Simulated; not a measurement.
Consider the ligand exchange at the Si–C bond: `S[SiH2][CH2][GeH3]` + `OCO` → `OCO[SiH2]S` + `[CH3][GeH3]`.

Isolated molecules relaxed with PBE0-D4/def2-TZVP; ΔE leaves out vibrations. CCSD(T)/CBS is the MP2 limit (def2-TZVPP, def2-QZVPP) plus CCSD(T) − MP2 in def2-TZVPP, frozen cores. This one scheme is used for every species. For Ge outer-core shells are correlated without core-valence functions, which leaves a few kJ/mol of doubt a bond. Scalar relativity is left out up to krypton. Each species was taken in one conformer, which may not be the lowest.

`S[SiH2][CH2][GeH3]`:

Z-matrix (Å, degrees):
```
Si
C 1 1.862
S 1 2.143 2 112.4
H 1 1.485 2 110.5 3 -115.1
H 1 1.488 2 110.8 3 123.6
Ge 2 1.964 1 113.8 3 48.9
H 2 1.094 1 110.2 3 -73.0
H 2 1.095 1 108.5 3 170.0
H 3 1.344 1 94.8 2 63.0
H 6 1.538 2 110.0 1 39.6
H 6 1.540 2 109.4 1 159.1
H 6 1.535 2 110.2 1 -81.1
```

`OCO`:

Z-matrix (Å, degrees):
```
C
O 1 1.397
O 1 1.396 2 112.9
H 1 1.095 2 105.2 3 -122.5
H 1 1.095 2 112.0 3 118.6
H 2 0.962 1 107.9 3 -61.7
H 3 0.962 1 107.9 2 -61.7
```

`OCO[SiH2]S`:

Z-matrix (Å, degrees):
```
C
O 1 1.399
O 1 1.397 2 112.4
H 1 1.093 2 110.3 3 -117.6
H 1 1.095 2 106.7 3 123.0
Si 2 1.650 1 122.3 3 47.6
H 3 0.962 1 108.7 2 68.9
S 6 2.131 2 113.2 1 43.0
H 6 1.478 2 105.8 1 159.4
H 6 1.482 2 110.5 1 -80.1
H 8 1.345 6 93.5 2 -76.8
```

`[CH3][GeH3]`:

```xyz
8

C     0.999   -0.145   -0.231
Ge   -0.885    0.128    0.204
H     1.095   -0.748   -1.134
H     1.492    0.814   -0.398
H     1.506   -0.659    0.587
H    -1.603    0.849   -0.950
H    -1.023    0.984    1.476
H    -1.581   -1.223    0.446
```

| species | CCSD(T)/CBS(def2) energy (Eh) |
| --- | --- |
| `S[SiH2][CH2][GeH3]` | -2805.86196 |
| `OCO` | -190.79619 |
| `OCO[SiH2]S` | -878.92481 |
| `[CH3][GeH3]` | -2117.76728 |

Task: Work out ΔE.

Result: ΔE = (-878.92481) + (-2117.76728) − (-2805.86196) − (-190.79619) = -0.03394 Eh = -89.1 kJ/mol.

Largest T1 diagnostic among the species: 0.012.

In def2-TZVPP, CCSD(T) changes the Hartree–Fock value by +15.1 kJ/mol (the triples alone add +1.6 kJ/mol) and MP2 changes it by +14.7 kJ/mol.

Wall times of runs on species here (7 to 12 atoms): PBE0-D4/def2-TZVPP single point (4 runs), 1 to 3 s each; PBE0-D4/def2-TZVP relaxation (4 runs), 6 s to 2.3 min each; MP2/def2-QZVPP single point (3 runs), 18 to 26 s each; PBE0-D4/def2-TZVP vibrational analysis (2 runs), 84 s to 2.8 min each. They ran on 2 to 4 threads of various AMD EPYC, Arm Neoverse and Intel Xeon processors (where recorded). Some hosts were shared, so the times are rough. The program was a development build.
